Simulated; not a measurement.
A set of 12 reactions (group exchange), with CCSD(T)/CBS values in kJ/mol:

```json
{"reaction": "`C[Si](C)(F)[SeH]` + `CC(=O)I` → `C[Si](C)(F)I` + `CC(=O)[SeH]`", "ΔE": "-28.3"}
{"reaction": "`CCC(C)Br` + `CCC` → `CCCC(C)CC` + HBr", "ΔE": "3.3"}
{"reaction": "`CO[SiH](F)C#N` + `CO[SiH](F)OC` → `CO[Si](F)(C#N)OC` + `CO[SiH2]F`", "ΔE": "1.1"}
{"reaction": "`C[B]([GeH3])[AlH][F]` + `[CH2]1[AlH][SiH2]1` → `[GeH3][Al]1[CH2][SiH2]1` + `C[BH][AlH][F]`", "ΔE": "-37.8"}
{"reaction": "`BC(O)[SiH3]` + `CC(F)Br` → `CC(F)([SiH3])Br` + `BCO`", "ΔE": "16.8"}
{"reaction": "`C[S][Al]([CH3])[F]` + `C/C=C(\\F)OC` → `C[O][Al]([CH3])[F]` + `C/C=C(\\F)SC`", "ΔE": "-41.4"}
{"reaction": "`NC([SiH3])[SiH2]O` + `O[SiH2][SiH3]` → `O[SiH2][SiH](O)[SiH3]` + `NC[SiH3]`", "ΔE": "7.5"}
{"reaction": "`N[SiH](Cl)Cl` + `OCF` → `N[Si@@H](Cl)[C@H](O)F` + HCl", "ΔE": "125.7"}
{"reaction": "`B[CH](Cl)[GaH2]` + SiH₄ → `BC([SiH3])Cl` + `[GaH3]`", "ΔE": "42.0"}
{"reaction": "`C#[C][Hf]([OH])([F])[F]` + `C[Se]CO` → `C[Se][Hf]([OH])([F])[F]` + `C#CCO`", "ΔE": "-63.3"}
{"reaction": "`B[SiH2]C(O)F` + `CF` → `B[SiH2]CF` + `OCF`", "ΔE": "-4.3"}
{"reaction": "`[SiH3]CC(Cl)Cl` + `C#CC` → `CC#CC[SiH3]` + `ClCCl`", "ΔE": "-4.6"}
```

Program: an electronic-structure code. Geometries: PBE0-D4/def2-TZVP. ΔE: electronic, gas phase. CCSD(T)/CBS is the MP2 limit (def2-TZVPP, def2-QZVPP) plus CCSD(T) − MP2 in def2-TZVPP, frozen cores. This one scheme is used for every species. Double bonds are as drawn, so ΔE can hold a change between cis and trans. DFT in def2-TZVPP. B3LYP here is the variant with VWN-RPA as its local correlation; programs differ in this. def2 core potentials past Kr. For Br, Ga, Ge, Hf, I, Se outer-core shells are correlated without core-valence functions, which leaves a few kJ/mol of doubt a bond. Scalar relativity is left out up to krypton. Each species was taken in one conformer, which may not be the lowest. Close contacts that the SMILES don't draw, and that count in the energies: O···B 1.68 Å in `BCO`; Ga···Cl 2.52 Å in `B[CH](Cl)[GaH2]`.

Problem. Give the mean, mean absolute and largest difference (level minus CCSD(T)/CBS, kJ/mol) for: r2SCAN-D4, ωB97M-V, B2PLYP, PBE, PBE0, B3LYP, HF/def2-TZVPP, MP2/def2-TZVPP, SCS-MP2/def2-TZVPP, CCSD(T)/def2-TZVPP, SCS-MP2/def2-QZVPP, HF/CBS(def2), MP2/CBS(def2), CCSD/CBS(def2). (An estimate is asked.)

Solution. Computed: 
```csv
level,mean,mean absolute,largest
r2SCAN-D4,0.2,2.8,-6.7
ωB97M-V,-0.6,2.2,-8.6
B2PLYP,-0.7,3.3,-9.2
PBE,-0.9,5.7,-14.2
PBE0,-1.7,6.0,-14.3
B3LYP,-1.3,5.6,-15.8
HF/def2-TZVPP,-1.9,11.0,-32.5
MP2/def2-TZVPP,0.4,2.3,6.9
SCS-MP2/def2-TZVPP,0.0,2.9,5.6
CCSD(T)/def2-TZVPP,-0.2,1.5,3.9
SCS-MP2/def2-QZVPP,0.0,2.9,-6.1
HF/CBS(def2),-2.2,11.1,-34.4
MP2/CBS(def2),0.6,2.8,7.7
CCSD/CBS(def2),-0.8,1.8,-5.9
```

The largest T1 diagnostic in the set is 0.016, for `C#[C][Hf]([OH])([F])[F]` (customary mark 0.02).

CCSD(T)/CBS is a level of theory with its own doubt, and the functionals carry their triple-zeta basis error, so these figures describe this set and don't rank the functionals.

Wall times of runs on species here (2 to 23 atoms): PBE0-D4/def2-TZVPP single point (47 runs), 0.2 to 24 s each on 2 to 4 threads, plus one NVIDIA H100 GPU for 7 of the runs; B97M-V/def2-TZVPP single point (35 runs), 0.7 to 19 s each on 2 to 4 threads, plus one NVIDIA H100 GPU for 4 of the runs; wB97M-V/def2-TZVPP single point (47 runs), 0.8 to 57 s each on 2 to 4 threads, plus one NVIDIA H100 GPU for 7 of the runs; MP2/def2-QZVPP single point (39 runs), 3.4 to 63 s each on 2 to 4 threads, plus one NVIDIA H100 GPU for 9 of the runs; PBE0-D4/def2-TZVP relaxation (47 runs), 0.65 s to 2.5 min each on 2 to 4 threads, plus one NVIDIA H100 GPU for 9 of the runs; PBE0-D4/def2-TZVP vibrational analysis (33 runs), 1.5 s to 4.4 min each on 2 to 4 threads, plus one NVIDIA H100 GPU for 2 of the runs. They ran on various AMD EPYC, Arm Neoverse and Intel Xeon processors (where recorded). Some hosts and some GPUs were shared, and the program was a development build.
